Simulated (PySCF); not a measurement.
The aim was a calculation of C$_{3}$H$_{3}$ (SMILES [C]#CC), doublet, geometry from GFN2-xTB with M06/6-31G run with PySCF.

Here is a job for PySCF.
```python
from pyscf import gto, scf, dft

mol = gto.M(
    atom='''
C     0.001759   -0.000791    0.334463
C     0.008043   -0.003618    1.529031
C    -0.005905    0.002656   -1.122681
H     0.039968    1.030221   -1.479448
H     0.857477   -0.551204   -1.487490
H    -0.920825   -0.468500   -1.477940
''',
    basis='6-31g',
    charge=0,
    spin=3,
    verbose=5,
)

mf = dft.UKS(mol)
mf.xc = 'm06'
mf.kernel()
```

The log (banner, timings and long lists left out):

```
PySCF version 2.14.0

[INPUT] verbose = 5
[INPUT] max_memory = 4000
[INPUT] num. atoms = 6
[INPUT] num. electrons = 21
[INPUT] charge = 0
[INPUT] spin (= nelec alpha-beta = 2S) = 3
[INPUT] symmetry False subgroup None
[INPUT] Mole.unit = angstrom
[INPUT] Symbol           X                Y                Z      unit          X                Y                Z       unit  Magmom
[...]
[INPUT] ---------------- BASIS SET ----------------
[INPUT] l, kappa, [nprim/nctr], expnt,             c_1 c_2 ...
[INPUT] H
[...]
                                2.8253937         0.23472695
                                0.6401217         0.81375733
[...]
[INPUT] C
[...]
                                457.36951         0.0140373
                                103.94869         0.0688426
                                29.210155         0.2321844
                                9.286663          0.4679413
                                3.163927          0.362312
[...]
                                1.8812885         -0.1608542
                                0.5442493         1.1434564
[...]
                                1.8812885         0.316424
                                0.5442493         0.7443083
[...]
nuclear repulsion = 53.4043267377129
number of shells = 21
number of NR pGTOs = 78
number of NR cGTOs = 33
basis = 6-31g
ecp = {}

******** <class 'pyscf.dft.uks.UKS'> ********
method = UKS
initial guess = minao
damping factor = 0
level_shift factor = 0
DIIS = <class 'pyscf.scf.diis.CDIIS'>
diis_start_cycle = 1
diis_space = 8
diis_damp = 0
SCF conv_tol = 1e-09
SCF conv_tol_grad = None
SCF max_cycles = 50
direct_scf = True
direct_scf_tol = 1e-13
number electrons alpha = 12  beta = 9
XC library pyscf.dft.libxc version 7.1.2
    S. Lehtola, C. Steigemann, M. J. T. Oliveira, and M. A. L. Marques,  SoftwareX 7, 1–5 (2018)
XC functionals = m06
    Y. Zhao and D. G. Truhlar,  Theor. Chem. Acc. 120, 215 (2008)
    Y. Zhao and D. G. Truhlar,  Theor. Chem. Acc. 120, 215 (2008)
radial grids:
    Treutler-Ahlrichs [JCP 102, 346 (1995); DOI:10.1063/1.469408] (M4) radial grids

becke partition: Becke, JCP 88, 2547 (1988); DOI:10.1063/1.454033
pruning grids: <function nwchem_prune>
grids dens level: 3
symmetrized grids: False
atomic radii adjust function: <function treutler_atomic_radii_adjust>
small_rho_cutoff = 0
Set gradient conv threshold to 3.16228e-05
atom C rad-grids = 75, ang-grids = [ 50  50  50  50  50  50  50  50  50  50  50  50  50  50  50  50  50  50
[...]

  alpha mo_energy =
[-10.31150535 -10.30136632 -10.25159662  -0.8937825   -0.78410048
  -0.5306107   -0.49770109  -0.49709309  -0.37138105  -0.36456358
  -0.27740489  -0.05213558   0.030921     0.10106555   0.15765914
   0.15956051   0.18135891   0.38604944   0.45825796   0.4937732
   0.49698203   0.61241026   0.61390583   0.67930713   0.68262765
   0.6862053    0.79012105   0.87211801   0.87988872   0.90026988
   1.0276909    1.2321776    1.45568761]
  beta  mo_energy =
[-10.30244315 -10.29110862 -10.23371313  -0.81946496  -0.74599159
  -0.500941    -0.473771    -0.46641564  -0.22431198  -0.18813315
  -0.16867575   0.09976356   0.0999632    0.11215953   0.17994325
   0.19044045   0.21534135   0.39198215   0.45984156   0.52396792
   0.5336721    0.6303994    0.63891797   0.7032353    0.73772045
   0.75382848   0.80233409   0.86935913   0.87518379   0.88721498
   1.03663665   1.23470475   1.44932557]
multiplicity <S^2> = 3.7594222  2S+1 = 4.0047084
nelec by numeric integration = [12.00000366  9.00000167]
E1 = -259.2795564774839  E2 = 90.32627502275707  Ecoul = 107.62872023151668  Exc = -17.3024452087596
cycle= 15 E= -115.548954717014  delta_E= 7.08e-12  |g|= 3.65e-06  |ddm|= 3.86e-05

  alpha mo_energy =
[-10.31151045 -10.30136905 -10.25160119  -0.89378521  -0.78410183
  -0.53061213  -0.49770188  -0.49709381  -0.37138297  -0.36456559
  -0.27740713  -0.05213762   0.03091903   0.10106557   0.15765915
   0.15956023   0.18135774   0.38604852   0.45825659   0.49377161
   0.49698045   0.61240919   0.61390485   0.67930534   0.68262627
   0.6862038    0.79011963   0.87211826   0.87988849   0.90027026
   1.02768939   1.2321754    1.45568753]
  beta  mo_energy =
[-10.30244612 -10.29111367 -10.23371783  -0.81946688  -0.74599401
  -0.50094254  -0.47377175  -0.46641619  -0.22431406  -0.18813517
  -0.16867773   0.09976329   0.09996226   0.11215876   0.1799422
   0.19043936   0.21534009   0.39198104   0.45984021   0.5239664
   0.5336707    0.63039819   0.63891667   0.70323316   0.7377184
   0.75382643   0.80233284   0.86935906   0.87518383   0.88721417
   1.03663504   1.2347029    1.44932524]
multiplicity <S^2> = 3.7594224  2S+1 = 4.0047084
nelec by numeric integration = [12.00000366  9.00000167]
E1 = -259.27959479954256  E2 = 90.32631334470656  Ecoul = 107.62876248308274  Exc = -17.302449138376172
Extra cycle  E= -115.548954717123  delta_E= -1.09e-10  |g|= 4.42e-06  |ddm|= 3.18e-05
converged SCF energy = -115.548954717123  <S^2> = 3.7594224  2S+1 = 4.0047084
```

Task: Find the mistake and give the fix.

Result: The spin was typed as 3, another state of the same parity. The run ends without an error, but with the wrong result: -115.54895 Eh against -115.78695 Eh for the correct input (149.3 kcal/mol). Signs: electrons (alpha, beta) 12, 9 in place of 11, 10; <S^2> 3.76 in place of 0.75. Mend: spin=1.
```diff
     charge=0,
-    spin=3,
+    spin=1,
 )
```
